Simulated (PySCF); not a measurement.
C4H5N2O (doublet state).
Z-matrix (Å and degrees, GFN2-xTB geometry), rows numbered from 1:
```
O 
C   1  1.3514
C   2  1.3779  1  120.72
N   3  1.3482  2  123.51  1    -0.02
C   4  1.3418  3  105.96  2  -179.96
C   5  1.3738  4  111.08  3    -0.01
N   6  1.3674  5  106.10  4    -0.01
H   1  0.9709  2  106.74  3    -0.02
H   2  1.0756  1  114.98  3  -179.95
H   5  1.0720  4  120.90  3   179.95
H   6  1.0701  5  131.51  4   179.99
H   7  1.0046  3  126.51  2     0.13
```

The hyperfine couplings belong to this conformer and change with its torsions.

As a line formula: `O[CH]C1=NC=CN1` [radical].

Theory: UKS B3LYP, pcH-1 on C H N O, non-relativistic, mean-field spin-orbit, GIAO in PySCF 2.14.0. One conformer (not necessarily the lowest) at the GFN2-xTB geometry, without solvent, vibrations or thermal averaging. The geometry wasn't refined by DFT: couplings that depend on bond lengths, twists or pyramidal angles can differ widely from those at the functional's own minimum. The SCF solution wasn't tested for stability.

The Mulliken spin populations are largest on C2 (+0.61), N4 (+0.22), C6 (+0.19) and C3 (-0.14). Three atoms exceed +0.15. The positive populations add up to 1.24 and the negative ones to -0.24, together 2S = 1. The angles at C2 add up to 360.0°, so it is planar; its axial dipolar tensor and the negative coupling of its proton fit spin in a p orbital normal to that plane.

Question: Test a(H) = Q·ρ(C) for the protons on planar carbons with a spin population beyond ±0.08.

Answer: 
```
  H   C    ρ(C)  a(H) (G)  a/ρ (G)
 H9  C2  +0.609    -15.89    -26.1
H11  C6  +0.195     -5.05    -26.0
```

A least-squares line through the origin gives Q = -26.1 G with Mulliken populations.

Couplings in gauss use g_iso = 2.0034.

The PySCF run behind this (12 atoms in its input) took 32 s of wall time on one thread of Arm Neoverse V2, with a peak memory of 0.88 GiB. The host was shared with other jobs, which can slow a run.
